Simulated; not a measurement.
Geometry (Å), basis def2-TZVP:
```xyz
2

Ga     0.00000     0.00000    -0.05278
H      0.00000     0.00000     1.63627
```

Output of a run of the program:

```
WARN dft: RAYON_NUM_THREADS=1 ignored (pool sized by the plan → 1); use --threads N
Functional definition: wB97X-V
integrals: 0.01 GiB planned
447 factors; their error is unknown
integrals: 0.05 GiB planned
110 factors; integrals over basis functions are off by at most 2.3e-5 eV
mean field: 0.16 GiB planned
mean field evaluation 1: about -52387.6374 eV, gradient 1.6e1 eV
mean field evaluation 2: about -52387.9818 eV, gradient 1.5e1 eV
mean field evaluation 4: about -52388.1391 eV, gradient 3.2e-1 eV
mean field evaluation 8: about -52388.2636 eV, gradient 1.6e-3 eV
mean field -52388.26364845 eV, -1925.2331790399 hartree, gradient 2.7e-5 eV, S^2 0.000000; 0 other end points of the search recorded, 0 dependent functions left out
the calculation of the forces begins
reference -52388.26364713 eV, -1925.2331789914 hartree; 16, 16 occupied and 38, 38 virtual orbitals, 447 factors
relax step   1: F+E_penalty+E_count = -52388.26364845 eV  Δ(F+E_penalty+E_count) = +0.000e0 eV  max|allowed force component| = 1.809e-1 eV/Å  Δτ_max = 0.0000 Å  (24 SCF iters, accepted)
these checks for a lower state are left out or cut short: starts, cluster_reference, orbital_swaps, neighbouring_geometries, increment
integrals: 0.01 GiB planned
447 factors; their error is unknown
integrals: 0.05 GiB planned
110 factors; integrals over basis functions are off by at most 2.3e-5 eV
mean field: 0.16 GiB planned
mean field evaluation 16: about -52388.2654 eV, gradient 7.2e-2 eV
mean field -52388.26538106 eV, -1925.2332427123 hartree, gradient 2.8e-5 eV, S^2 0.000000; 0 other end points of the search recorded, 0 dependent functions left out
the calculation of the forces begins
reference -52388.26537974 eV, -1925.2332426638 hartree; 16, 16 occupied and 38, 38 virtual orbitals, 447 factors
relax step   2: F+E_penalty+E_count = -52388.26538106 eV  Δ(F+E_penalty+E_count) = -1.733e-3 eV  max|allowed force component| = 5.571e-3 eV/Å  Δτ_max = 0.0092 Å  (25 SCF iters, accepted)
these checks for a lower state are left out or cut short: starts, cluster_reference, orbital_swaps, neighbouring_geometries, increment
integrals: 0.01 GiB planned
447 factors; their error is unknown
integrals: 0.05 GiB planned
110 factors; integrals over basis functions are off by at most 2.3e-5 eV
mean field: 0.16 GiB planned
mean field -52388.26538263 eV, -1925.2332427699 hartree, gradient 1.2e-5 eV, S^2 0.000000; 0 other end points of the search recorded, 0 dependent functions left out
the calculation of the forces begins
reference -52388.26538131 eV, -1925.2332427214 hartree; 16, 16 occupied and 38, 38 virtual orbitals, 447 factors
relax step   3: F+E_penalty+E_count = -52388.26538263 eV  Δ(F+E_penalty+E_count) = -1.568e-6 eV  max|allowed force component| = 2.756e-5 eV/Å  Δτ_max = 0.0003 Å  (19 SCF iters, accepted)
integrals: 0.01 GiB planned
447 factors; their error is unknown
integrals: 0.05 GiB planned
110 factors; integrals over basis functions are off by at most 2.3e-5 eV
mean field: 0.16 GiB planned
mean field evaluation 32: about -52388.2654 eV, gradient 7.9e-2 eV
mean field -52388.26538263 eV, -1925.2332427699 hartree, gradient 1.2e-5 eV, S^2 0.000000; 1 other end points of the search recorded, 0 dependent functions left out
the calculation of the forces begins
reference -52388.26538131 eV, -1925.2332427214 hartree; 16, 16 occupied and 38, 38 virtual orbitals, 447 factors
Total energy: -52388.26538131 eV, -1925.2332427214 hartree
Atom 0 at     0.000000    -0.000000    -0.043316 Å, force    -0.000000     0.000000     0.000028 eV/Å
Atom 1 at    -0.000000     0.000000     1.626799 Å, force    -0.000000     0.000000    -0.000028 eV/Å
Dipole moment:    -0.000000     0.000000    -0.063256 e Å
```

Problem. Write an input that produces this run.

Solution. One answer among several that fit: 
Input:
```yaml
crystal:
  periodic: [false, false, false]
  atoms:
    - {symbol: Ga, position_ang: [-0.00000000, -0.00000000, -0.05278277]}
    - {symbol: H, position_ang: [0.00000000, 0.00000000, 1.63626580]}
basis:
  gaussian:
    orbitals: def2-TZVP
hamiltonian:
  xc: {name: wB97X-V}
relax: {f_tol: 0.003, max_steps: 100}
```
